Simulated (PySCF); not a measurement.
Se(SH)(SeH) (H2SSe2), SMILES S[Se][SeH]. Heavy atoms are numbered as in [Se:1]([SH:2])[SeH:4]. Hydrogens are named by the atom that carries them.

Geometry: r2SCAN-D4/def2-SVP. The values are those of a single conformer.

The numbers are results of PBE/def2-TZVPD in PySCF, not measurements.

ESP charges are fitted to the potential on shells at 1.4 to 2.0 van der Waals radii. Atomic charges (e), one atom of each kind:

| atom | ESP fit | IAO | meta-Löwdin |
|---|---|---|---|
| Se1 | 0.00 | 0.04 | 0.04 |
| S2 (SH) | -0.18 | -0.15 | -0.15 |
| H on S2 | 0.17 | 0.11 | 0.11 |
| Se4 (SeH) | -0.11 | -0.06 | -0.07 |
| H on Se4 | 0.12 | 0.07 | 0.07 |
